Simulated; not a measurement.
`COC(Cl)I` → `[CH2]` (triplet) + `OC(Cl)I` at 400 K and 1 bar (formal loss of a carbene).

Isolated molecules relaxed with PBE0-D4/def2-TZVP; ΔE leaves out vibrations. CBS: MP2 limit from def2 TZ/QZ plus the TZ coupled-cluster correction, frozen cores. This one scheme is used for every species. Triplets are unrestricted, without spin–orbit coupling. def2 core potentials past Kr. For I outer-core shells are correlated without core-valence functions, which leaves a few kJ/mol of doubt a bond. One conformer a species, not always the lowest.

```
          species  CCSD(T)/CBS energy (Eh)  H − E (kJ/mol)  S (J/(mol·K))
       `COC(Cl)I`               -910.87679           189.1          380.8
`[CH2]` (triplet)                -39.09499            59.0          205.7
        `OC(Cl)I`               -871.63413           109.9          340.9
```

H − E and S are ideal-gas, rigid-rotor, harmonic terms from PBE0-D4/def2-TZVP, for one conformer and one mirror image of each species, with the whole ground term of open shells counted as degenerate. 1 Eh = 2625.50 kJ/mol, R = 8.31446 J/(mol·K).

Question: By hand: ΔE, ΔH, ΔS and ΔG.

Answer: ΔE = (-39.09499) + (-871.63413) − (-910.87679) = 0.14767 Eh = 387.7 kJ/mol. Δ(H − E) = 59.0 + 109.9 − 189.1 = -20.2, so ΔH = 367.5 kJ/mol. ΔS = 205.7 + 340.9 − 380.8 = 165.8 J/(mol·K). ΔG = 367.5 − 400 × (165.8)/1000 = 301.2 kJ/mol.

Question: By hand: the equilibrium constant, and the temperature at which ΔG would vanish if ΔH and ΔS stayed fixed.

Answer: log₁₀ K = −ΔG/(RT ln 10) = -39.3. ΔG = 0 at ΔH/ΔS = 2217 K.

The number of gas molecules changes by +1, which sets the sign of ΔS. A doubt of 5 kJ/mol in ΔE shifts log₁₀ K by 0.7 here. Other conformers and mirror images would add mixing entropy, several J/(mol·K) or more a flexible species. A triplet takes part, so the spin changes. These are equilibria of isolated gas molecules and say nothing of rates. Largest T1 diagnostic: 0.011 (customary marks: 0.02 for closed shells, 0.045 for open ones).

Wall times of runs on species here (3 to 9 atoms): PBE0-D4/def2-TZVP relaxation (3 runs), 2.4 to 36 s each; PBE0-D4/def2-TZVP vibrational analysis (3 runs), 1.9 s to 2.7 min each. They ran on 2 to 4 threads of AMD EPYC 7R13 or Arm Neoverse V1. The hosts were shared, and the program was a development build.
